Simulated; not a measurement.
Lu, configuration [Xe] 4f14 5d1 6s2 (the NIST ground configuration).

Method: scalar-relativistic Kohn-Sham, PBEsol, spin-polarised, spherical densities, point nucleus; open shells are filled with parallel spins first (spin-orbit coupling, left out, can overturn this in heavy ions); computed with a radial shooting solver on a logarithmic mesh with Libxc functionals.

Energy parts (hartree):
part                       energy
total                 -14558.8877
kinetic                15909.3188
electron-nucleus      -35884.1522
Hartree                 5711.6252
exchange-correlation    -295.6795

Orbitals (lengths in bohr, moments of r in powers of bohr; r(max) is where P^2 peaks):
orbital,occ.,eigenvalue (hartree),r(max),<r>
1s down,1,-2323.376,0.01213,0.01932
1s up,1,-2323.376,0.01213,0.01932
2s up,1,-395.5024,0.06932,0.08185
2s down,1,-395.5017,0.06932,0.08185
2p up,3,-347.9566,0.05661,0.07293
2p down,3,-347.9560,0.05661,0.07293
3s down,1,-89.61952,0.1958,0.2127
3s up,1,-89.61943,0.1958,0.2127
3p down,3,-75.35471,0.1932,0.2124
3p up,3,-75.35465,0.1932,0.2124
3d up,5,-58.22965,0.1574,0.1925
3d down,5,-58.22941,0.1574,0.1925
4s up,1,-17.82797,0.4461,0.4780
4s down,1,-17.82788,0.4461,0.4780
4p up,3,-13.14727,0.4672,0.5080
4p down,3,-13.14720,0.4672,0.5080
4d up,5,-7.04514,0.4808,0.5477
4d down,5,-7.04493,0.4809,0.5476
5s up,1,-2.24697,1.043,1.172
5s down,1,-2.23840,1.042,1.170
5p up,3,-1.16856,1.196,1.397
5p down,3,-1.15551,1.194,1.392
4f up,7,-0.35373,0.4684,0.7263
4f down,7,-0.35142,0.4683,0.7231
6s up,1,-0.17901,3.042,3.601
6s down,1,-0.16176,3.079,3.671
5d up,1,-0.07264,1.849,2.867
5d down,0,-0.05392,1.839,2.975

The highest occupied level is 5d up at -1.977 eV. Spin moment in Bohr magnetons: 1. Summed over all electrons, <r^2> = 73.52 bohr^2, which gives a Langevin (diamagnetic) susceptibility term of -58.2 x 10^-6 cm^3/mol. The density falls to 0.001 e/bohr^3 at r = 5.05 bohr.

The run behind this needed 0.48 s of wall time on one thread (processor not recorded).
